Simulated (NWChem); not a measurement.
System: BH₂OCl₃; SMILES of its parts ClB(Cl)Cl.O

NWChem input:

```
start job
memory heap 200 mb stack 900 mb global 1100 mb
geometry units angstroms noautoz
  B      0.044505    -0.000289    -0.085719
  Cl    -0.858516    -1.525860     0.346725
  Cl     1.793110    -0.011861     0.301598
  Cl    -0.838317     1.536996     0.346912
  O     -0.064430     0.000516    -1.738494
  H     -0.587085     0.790909    -1.962959
  H     -0.597355    -0.782962    -1.963013
end
basis spherical
  * library def2-svpd
end
dft
  xc hfexch
  iterations 150
  mulliken
end
task dft energy
```

Parts of the log:

```
             Northwest Computational Chemistry Package (NWChem) 7.3.0
             --------------------------------------------------------

 CS  symmetry detected

                             Geometry "geometry" -> ""
                             -------------------------

 Output coordinates in angstroms (scale by  1.889725989 to convert to a.u.)

  No.       Tag          Charge          X              Y              Z
 ---- ---------------- ---------- -------------- -------------- --------------
    1 B                    5.0000     0.04044267    -0.06639533     0.00000000
    2 Cl                  17.0000    -0.84139533     0.38835009    -1.53146116
    3 Cl                  17.0000     1.79822981     0.27704548     0.00000000
    4 Cl                  17.0000    -0.84139533     0.38835009     1.53146116
    5 O                    8.0000    -0.10981723    -1.71592697     0.00000000
    6 H                    1.0000    -0.64307055    -1.92714193     0.78695220
    7 H                    1.0000    -0.64307055    -1.92714193    -0.78695220

 Effective nuclear repulsion energy (a.u.)     346.2950021700

      Symmetry information
      --------------------

 Group name             Cs
 Group number              2
 Group order               2
 No. of unique centers     5

  xc_inp: hfexch multiplicative factor not found.

                                 NWChem DFT Module
                                 -----------------

 Summary of "ao basis" -> "ao basis" (spherical)
 ------------------------------------------------------------------------------
       Tag                 Description            Shells   Functions and Types
 ---------------- ------------------------------  ------  ---------------------
 B                         def2-svpd                 8       20   4s2p2d
 Cl                        def2-svpd                11       27   5s4p2d
 O                         def2-svpd                 9       23   4s3p2d
 H                         def2-svpd                 4        8   2s2p

      Symmetry analysis of basis
      --------------------------

        a'         84
        a"         56

            General Information
            -------------------
          SCF calculation type: DFT
          Wavefunction type:  closed shell.
          No. of atoms     :     7
          No. of electrons :    66
           Alpha electrons :    33
            Beta electrons :    33
          Charge           :     0
          Spin multiplicity:     1
          Use of symmetry is: on ; symmetry adaption is: on
          Maximum number of iterations: 150
          AO basis - number of functions:   140
                     number of shells:    58
          Convergence on energy requested:  1.00D-06
          Convergence on density requested:  1.00D-05
          Convergence on gradient requested:  5.00D-04

              XC Information
              --------------
                     Hartree-Fock (Exact) Exchange  1.000

      Superposition of Atomic Density Guess
      -------------------------------------

 Sum of atomic energies:       -1478.18577225

      Non-variational initial energy
      ------------------------------

 Total energy =   -1479.756594
 1-e energy   =   -2730.719406
 2-e energy   =     904.667810
 HOMO         =      -0.406552
 LUMO         =       0.032699

      Symmetry analysis of molecular orbitals - initial
      -------------------------------------------------

  Numbering of irreducible representations:

     1 a'          2 a"

  Orbital symmetries:

     1 a'          2 a"          3 a'          4 a'          5 a'
     6 a'          7 a"          8 a'          9 a'         10 a"
    11 a"         12 a'         13 a'         14 a'         15 a"
    16 a"         17 a'         18 a'         19 a'         20 a"
    21 a'         22 a"         23 a'         24 a'         25 a'
    26 a"         27 a'         28 a'         29 a"         30 a'
    31 a"         32 a'         33 a"         34 a'         35 a'
    36 a"         37 a'         38 a'         39 a"         40 a'
    41 a"         42 a'         43 a'

     ---------------------------------------------
      Total Density - Mulliken Population Analysis
     ---------------------------------------------

    Atom       Charge   Shell Charges
 -----------   ------   -------------------------------------------------------
    1 B    5     3.20   1.99  0.77 -0.34 -0.11  0.96 -0.05  0.14 -0.16
    2 Cl  17    17.66   2.00  1.99  1.24  0.69  0.03  5.94  2.19  3.30  0.23  0.01  0.03
    3 Cl  17    17.65   2.00  1.99  1.24  0.69  0.05  5.94  2.19  3.28  0.23  0.01  0.03
    4 Cl  17    17.66   2.00  1.99  1.24  0.69  0.03  5.94  2.19  3.30  0.23  0.01  0.03
    5 O    8     8.59   1.99  1.09  0.54  0.17  2.95  1.74  0.09  0.01  0.00
    6 H    1     0.62   0.53  0.02  0.06  0.01
    7 H    1     0.62   0.53  0.02  0.06  0.01

   convergence    iter        energy       DeltaE   RMS-Dens  Diis-err
 ---------------- ----- ----------------- --------- --------- ---------
 d= 0,ls=0.0,diis     1  -1478.7680115163 -1.83D+03  8.58D-03  5.14D-01
 d= 0,ls=0.0,diis     2  -1478.8339017720 -6.59D-02  3.30D-03  1.31D-01
 d= 0,ls=0.0,diis     3  -1478.8509458452 -1.70D-02  8.34D-04  5.50D-03
 d= 0,ls=0.0,diis     4  -1478.8521048845 -1.16D-03  2.08D-04  3.59D-04
 d= 0,ls=0.0,diis     5  -1478.8521970843 -9.22D-05  5.93D-05  3.46D-05
  Resetting Diis
 d= 0,ls=0.0,diis     6  -1478.8522061780 -9.09D-06  2.01D-05  4.79D-06
 d= 0,ls=0.0,diis     7  -1478.8522072617 -1.08D-06  5.65D-06  3.03D-07
 d= 0,ls=0.0,diis     8  -1478.8522073384 -7.68D-08  2.00D-06  7.58D-08

         Total DFT energy =    -1478.852207338433
      One electron energy =    -2733.164212773590
           Coulomb energy =     1003.558619467368
    Exchange-Corr. energy =      -95.541616202185
 Nuclear repulsion energy =      346.295002169974

 Numeric. integr. density =        0.000000000000

[...]
```

Level: Hartree-Fock/def2-SVPD. Coordinates come from a PBE0/def2-SVP optimisation.
